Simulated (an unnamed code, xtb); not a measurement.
**C2H5AlB+: which of two structures lies lower**

Structure X: a singlet given by its coordinates. Structure Y: a singlet given by its coordinates. Both are isolated ions in the gas phase, relaxed with B3LYP-D3(BJ)/def2-SVP.

X (Å):

```tsv
atom	x (Å)	y (Å)	z (Å)
C	-0.5034	-1.0393	0.4507
C	1.8902	-2.3136	-0.6178
Al	3.6035	-2.1310	-0.0060
B	0.7361	-1.6960	-0.0980
H	-0.4579	0.0611	0.3923
H	-0.7226	-1.3496	1.4860
H	-1.3550	-1.3664	-0.1786
H	5.0640	-1.9821	0.5063
H	1.7664	-2.9820	-1.4871
```

Close contacts (Å): C1–B4 1.51, C2–Al3 1.83, C2–B4 1.41, C1–H5 1.10, C1–H6 1.10, C1–H7 1.11, C2–H9 1.10, Al3–H8 1.55.

Y (Å):

```
atom    x (Å)    y (Å)    z (Å)
   C  -1.5978  -0.0891   0.9775
   C  -0.4923   0.7992  -1.5841
  Al   1.7332   1.1748  -1.6690
   B  -1.0741   0.3547  -0.3551
   H  -2.0560   0.7848   1.4820
   H  -2.3937  -0.8459   0.8557
   H  -0.8088  -0.4917   1.6359
   H  -0.8386   1.7978  -1.9095
   H  -0.5603   0.0604  -2.4043
```

Close contacts (Å): C1–B4 1.50, C2–Al3 2.26, C2–B4 1.43, C1–H5 1.11, C1–H6 1.11, C1–H7 1.10, C2–H8 1.11, C2–H9 1.11.

Estimate which is lower in electronic energy at CCSD(T)/def2-TZVP, and by roughly how much.

The CCSD(T)/def2-TZVP calculation puts structure Y lower, by 0.539 eV.

How the difference moves with the method:

| level | geometry | E(Y) − E(X) (eV) | departure from the last row (eV) | job, with rough time for the two |
| --- | --- | --- | --- | --- |
| GFN2-xTB | GFN2-xTB | +0.489 | +1.027 | optimisation |
| HF/STO-3G | GFN2-xTB | −0.670 | −0.131 | single point, 0.86 s |
| r2SCAN-D4/def2-SVP | GFN2-xTB | −0.445 | +0.094 | single point, 4.7 s |
| B3LYP-D3(BJ)/def2-SVP | B3LYP-D3(BJ)/def2-SVP | −0.608 | −0.069 | optimisation, 1.7 min |
| HF/def2-TZVP | B3LYP-D3(BJ)/def2-SVP | −0.496 | +0.042 | part of the CCSD(T) run |
| MP2/def2-TZVP | B3LYP-D3(BJ)/def2-SVP | −0.398 | +0.141 | part of the CCSD(T) run |
| CCSD(T)/def2-TZVP | B3LYP-D3(BJ)/def2-SVP | −0.539 |  | single point, 47 s |

GFN2-xTB puts the two in the other order. The largest departure from CCSD(T)/def2-TZVP is that of GFN2-xTB, 1.027 eV.

With harmonic frequencies from B3LYP-D3(BJ)/def2-SVP (ideal gas, rigid rotor, one conformer each, 400 K, 1 atm): on the last row, ΔE + ΔZPE = −0.447 eV. A mode under 50 cm⁻¹ makes harmonic enthalpies and free energies unreliable, so none is given.

The correlated steps freeze 8 core orbitals. Codes used: unnamed code, xtb 6.7.1; the last row on 2 threads of Intel(R) Xeon(R) Processor @ 2.50GHz (Skylake/Cascade Lake) on a shared host.
